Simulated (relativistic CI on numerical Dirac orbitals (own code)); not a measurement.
**Electric-dipole transitions in Es⁹²⁺**

Computed by Dirac-Coulomb-Breit CI, orbitals from a KLI potential per configuration, model QED (radiative potential, 1s self-energy scaled to tabulated hydrogen-like ionisation energies), unscaled Slater integrals (own radial code, finite nucleus).

Configurations in the expansion (outside the closed core 1s2): 2s²2p³, 2s2p⁴, 2p⁵, 2s²2p²3s, 2s²2p²3p, 2s²2p²3d, 2p⁴3s, 2p⁴3p, 2p⁴3d, 2s2p³3s, 2s2p³3p, 2s2p³3d, 2s²2p²4s, 2s²2p²4p, 2s²2p²4d, 2s²2p²4f. Levels of other configurations are missing.

```
λ vac (Å)                Lower                   Upper   A (s⁻¹)  log gf  S velocity/length
   0.5239    2s²2p³ ²D°5/2 [3]    2s²2p²4d ²F7/2 [166]  2.69e+15   -0.05               0.99
   0.5317    2s²2p³ ²D°5/2 [3]    2s²2p²3d ²F7/2 [135]  4.98e+15    0.23               1.00
   0.5336    2s²2p³ ²P°3/2 [1]     2s²2p²3d ²D3/2 [51]  6.03e+15    0.01               0.99
   0.5338    2s²2p³ ²P°3/2 [1]     2s²2p²3d ²D5/2 [50]  6.71e+15    0.24               1.00
   0.6928    2s²2p³ ²P°3/2 [8]    2s²2p²3d ²P3/2 [186]  6.92e+15    0.30               0.99
   0.6929    2s²2p³ ²P°3/2 [8]    2s²2p²3d ²D5/2 [185]  5.77e+15    0.40               1.00
   0.6935    2s²2p³ ²D°5/2 [3]     2s²2p²3d ²F7/2 [63]  7.89e+15    0.66               1.00
   0.6935    2s²2p³ ⁴S°3/2 [2]     2s²2p²3d ²D5/2 [61]  2.76e+15    0.08               1.00
   0.6938    2s²2p³ ⁴S°3/2 [2]     2s²2p²3d ²F5/2 [59]  2.38e+15    0.01               1.00
   0.6945    2s²2p³ ²D°5/2 [3]     2s²2p²3d ²F5/2 [59]  1.91e+15   -0.08               0.99
   0.6957      2s2p⁴ ⁴P5/2 [5]     2s2p³3d ⁴D°7/2 [82]  6.73e+15    0.59               1.00
   0.6957    2s²2p³ ²P°3/2 [1]     2s²2p²3d ²D5/2 [18]  4.99e+15    0.34               1.00
   0.6959      2s2p⁴ ⁴P5/2 [5]     2s2p³3d ⁴D°5/2 [81]  3.78e+15    0.22               0.99
   0.6964    2s²2p³ ²P°1/2 [4]     2s²2p²3d ²D3/2 [66]  4.85e+15    0.15               0.99
   0.6969      2s2p⁴ ²P3/2 [7]     2s2p³3d ²D°5/2 [86]  7.09e+15    0.49               1.00
   1.9207    2s²2p³ ²P°3/2 [1]         2s2p⁴ ²P3/2 [7]  4.28e+14   -0.02               1.02
   1.9954  2s²2p²3d ²G7/2 [49]   2s²2p²4f ²H°9/2 [177]  8.86e+14    0.72               0.99
   1.9991  2s²2p²3d ²D3/2 [17]    2s²2p²4f ²F°5/2 [67]  8.96e+14    0.51               0.99
   2.0944  2s²2p²3d ²G9/2 [58]  2s²2p²4f ²H°11/2 [196]  1.02e+15    0.91               1.00
   2.1061  2s²2p²3d ²D5/2 [18]    2s²2p²4f ²F°7/2 [70]  7.81e+14    0.62               0.99
```

Terms are leading LS components. Brackets give the number of a level in order of energy, since labels repeat. The list gives strong lines, with weight on those to low levels, among the lowest 200 of 359 levels, so that lines to higher ones, which can be the strongest, are missing. Levels whose partners in the same complex of configurations lie outside the list can be far off, and so can their lines. Rates are taken at the computed energies, electric ones in the length gauge. A velocity-to-length ratio far from 1 marks an uncertain rate.

At this charge energies of transitions that change n are usually good to better than 1 %, and those within a shell (Δn = 0) to a few per cent.

LS names give the leading component of a level, which can be under half, so a name can repeat, a term be missing and a line seem to break the LS rules.

Cost: the run behind this needed 0.5 s on one thread (processor not recorded).
